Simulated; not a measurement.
Species: C2H4B, SMILES `[BH-]C=C` (charge -1, multiplicity 1).

Problem. Give a relaxed geometry from PBE0-D3(BJ)/def2-TZVPD run with an electronic-structure code.

Solution. This is not unique; one that fits is the end point of this relaxation (other conformers can exist; outside a Z-matrix the atoms follow the SMILES, hydrogens last).
Z-matrix (Å, degrees):
```
C
C 1 1.3637
H 2 1.0860 1 122.13
H 2 1.0867 3 116.37 1 -178.35
H 1 1.1114 2 114.81 3 -0.95
B 1 1.4940 5 102.06 2 175.47
H 6 1.2186 1 115.14 5 79.53
```
